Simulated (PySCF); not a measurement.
**`[CH3][Ge@H]1[CH2]C(=O)[C@@H](F)[CH2]1`, C₅H₉FGeO**

Molfile (atoms numbered from 1):
```
C5H9FGeO
     RDKit          3D

 17 17  0  0  0  0  0  0  0  0999 V2000
    2.3340   -0.2224    0.5750 C   0  0  0  0  0  0  0  0  0  0  0  0
    0.5322    0.5688    0.7568 Ge  0  0  1  0  0  4  0  0  0  0  0  0
   -0.2050    1.2531   -0.9739 C   0  0  0  0  0  0  0  0  0  0  0  0
   -1.5083    0.5326   -1.0221 C   0  0  0  0  0  0  0  0  0  0  0  0
   -2.5834    1.0114   -1.2669 O   0  0  0  0  0  0  0  0  0  0  0  0
   -1.3374   -0.9041   -0.5268 C   0  0  1  0  0  0  0  0  0  0  0  0
   -0.2596   -1.4743   -1.1934 F   0  0  0  0  0  0  0  0  0  0  0  0
   -0.9377   -0.7799    0.9321 C   0  0  0  0  0  0  0  0  0  0  0  0
    2.6418   -0.6900    1.5052 H   0  0  0  0  0  0  0  0  0  0  0  0
    2.3157   -0.9769   -0.2060 H   0  0  0  0  0  0  0  0  0  0  0  0
    3.0654    0.5359    0.3123 H   0  0  0  0  0  0  0  0  0  0  0  0
    0.4799    1.6258    1.8414 H   0  0  0  0  0  0  0  0  0  0  0  0
    0.4276    0.9004   -1.7879 H   0  0  0  0  0  0  0  0  0  0  0  0
   -0.3459    2.3259   -1.0734 H   0  0  0  0  0  0  0  0  0  0  0  0
   -2.2124   -1.5293   -0.7238 H   0  0  0  0  0  0  0  0  0  0  0  0
   -1.7789   -0.4156    1.5176 H   0  0  0  0  0  0  0  0  0  0  0  0
   -0.6351   -1.7494    1.3239 H   0  0  0  0  0  0  0  0  0  0  0  0
  1  2  1  0
  2  3  1  0
  3  4  1  0
  4  5  2  0
  4  6  1  0
  6  7  1  0
  6  8  1  0
  8  2  1  0
  1  9  1  0
  1 10  1  0
  1 11  1  0
  2 12  1  1
  3 13  1  0
  3 14  1  0
  6 15  1  1
  8 16  1  0
  8 17  1  0
M  END
```

Computed with TDDFT PBE0/def2-SVPD circular dichroism and optical rotation, one conformer, gas phase in PySCF. Geometry: GFN2-xTB.

The calculation is non-relativistic, which matters for the atoms heavier than Zn. States above about 7.3 eV (minus the energy of the highest occupied orbital) lie near or above the ionisation threshold and depend on the basis.

**Question.** Draw the ECD and absorption spectra from the lowest 12 states, each a Gaussian of half-width 0.35 eV at 1/e height.

**Answer.** 
| E (eV) | λ (nm) | Δε (L mol⁻¹ cm⁻¹) | ε (L mol⁻¹ cm⁻¹) |
| --- | --- | --- | --- |
| 3.73 | 333 | +0.93 | 8.66 |
| 3.83 | 324 | +1.94 | 18 |
| 3.93 | 316 | +3.44 | 32 |
| 4.03 | 308 | +5.17 | 48.1 |
| 4.13 | 300 | +6.60 | 61.4 |
| 4.23 | 293 | +7.16 | 66.6 |
| 4.33 | 286 | +6.60 | 61.4 |
| 4.43 | 280 | +5.17 | 48.1 |
| 4.53 | 274 | +3.44 | 32 |
| 4.63 | 268 | +1.94 | 18 |
| 4.73 | 262 | +0.93 | 8.66 |
| 4.83 | 257 | +0.38 | 3.53 |
| 4.93 | 252 | +0.13 | 1.22 |
| 5.03 | 247 | +0.04 | 0.359 |
| 5.13 | 242 | +0.01 | 0.0929 |
| 5.23 | 237 | 0.00 | 0 |
| 5.33 | 233 | 0.00 | 0.141 |
| 5.43 | 228 | -0.01 | 0.692 |
| 5.53 | 224 | -0.03 | 2.95 |
| 5.63 | 220 | -0.11 | 10.7 |
| 5.73 | 216 | -0.33 | 33.1 |
| 5.83 | 213 | -0.85 | 87.4 |
| 5.93 | 209 | -1.89 | 198 |
| 6.03 | 206 | -3.54 | 388 |
| 6.13 | 202 | -5.59 | 669 |
| 6.23 | 199 | -7.45 | 1040 |
| 6.33 | 196 | -8.31 | 1520 |
| 6.43 | 193 | -7.79 | 2140 |
| 6.53 | 190 | -6.38 | 2900 |
| 6.63 | 187 | -5.27 | 3720 |
| 6.73 | 184 | -5.68 | 4390 |
| 6.83 | 182 | -7.89 | 4700 |
| 6.93 | 179 | -10.94 | 4540 |
| 7.03 | 176 | -13.18 | 4030 |
| 7.13 | 174 | -13.22 | 3370 |
| 7.23 | 172 | -10.77 | 2730 |
| 7.33 | 169 | -6.79 | 2180 |
| 7.43 | 167 | -2.84 | 1790 |
| 7.53 | 165 | -0.16 | 1610 |
| 7.63 | 163 | +0.96 | 1700 |
| 7.73 | 160 | +1.12 | 2070 |
| 7.83 | 158 | +1.20 | 2580 |

Δε uses R in velocity form, ε uses f in length form. Only the states computed contribute, so the short-wavelength end is incomplete.

Run time: the PySCF run behind this (17 atoms in its input) took 2.3 min on one thread of Arm Neoverse V1, with a peak memory of 1.1 GiB. The host was shared, so the time is rough.
